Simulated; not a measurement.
Reactions of BClH5NOSi (`NBO[SiH2]Cl`).

Program: an electronic-structure code. Geometries: PBE0-D4/def2-TZVP. ΔE: electronic, gas phase. CCSD(T)/CBS is the MP2 limit (def2-TZVPP, def2-QZVPP) plus CCSD(T) − MP2 in def2-TZVPP, frozen cores. This one scheme is used for every species. Functionals use def2-TZVPP. For Ge, Se outer-core shells are correlated without core-valence functions, which leaves a few kJ/mol of doubt a bond. Scalar relativity is left out up to krypton. Each species was taken in one conformer, which may not be the lowest.

| reaction | PBE-D4 (eV) | CCSD/CBS(def2) (eV) | ωB97M-V (eV) | PBE0-D4 (eV) |
| --- | --- | --- | --- | --- |
| `NBO[SiH2]Cl` + `C[SiH2][GeH3]` → `N[BH][GeH3]` + `C[SiH2]O[SiH2]Cl` | 0.37 | 0.23 | 0.27 | 0.35 |
| `NBO[SiH2]Cl` + PH₃ → `P[SiH2]Cl` + `NBO` | 0.67 | 0.91 | 0.89 | 0.73 |
| `NBO[SiH2]Cl` + `N[Si](O)(O)F` → `O[Si](O)(F)N[SiH2]Cl` + `NBO` | 0.28 | 0.38 | 0.34 | 0.30 |
| `NBO[SiH2]Cl` + `C[SeH]` → `C[Se][SiH2]Cl` + `NBO` | 0.23 | 0.41 | 0.41 | 0.28 |
| `NBO[SiH2]Cl` + `C#[C][GeH2][Cl]` → `C#CBN` + `Cl[SiH2][O][GeH2][Cl]` | 0.28 | 0.36 | 0.34 | 0.32 |
| `NBO[SiH2]Cl` + `CN[SiH2]F` → `CNBN` + `F[SiH2]O[SiH2]Cl` | -0.28 | -0.33 | -0.30 | -0.31 |
| `NBO[SiH2]Cl` + `NC[SiH2][GeH3]` → `Cl[SiH2][SiH2][GeH3]` + `NBOCN` | 1.29 | 1.59 | 1.57 | 1.37 |
| `NBO[SiH2]Cl` + `CO[SiH](F)S` → `CO[SiH](F)S[SiH2]Cl` + `NBO` | 0.20 | 0.40 | 0.36 | 0.24 |

Task: Give the CCSD(T)/CBS values in the same order. (An estimate is asked.)

Result: The calculation gave: 0.24, 0.88, 0.36, 0.38, 0.34, -0.32, 1.57, 0.36 eV.

Largest T1 diagnostic: 0.014, for `C#CBN`.

Wall-clock times of runs on species here (4 to 13 atoms): PBE-D4/def2-TZVPP single point (22 runs), 0.7 to 7 s each on 2 to 4 threads, plus one NVIDIA H100 GPU for 2 of the runs; PBE0-D4/def2-TZVP vibrational analysis (17 runs), 8.5 s to 5.6 min each on 2 to 4 threads. They ran on various AMD EPYC, Arm Neoverse and Intel Xeon processors (where recorded). Some hosts and some GPUs were shared, and the program was a development build.
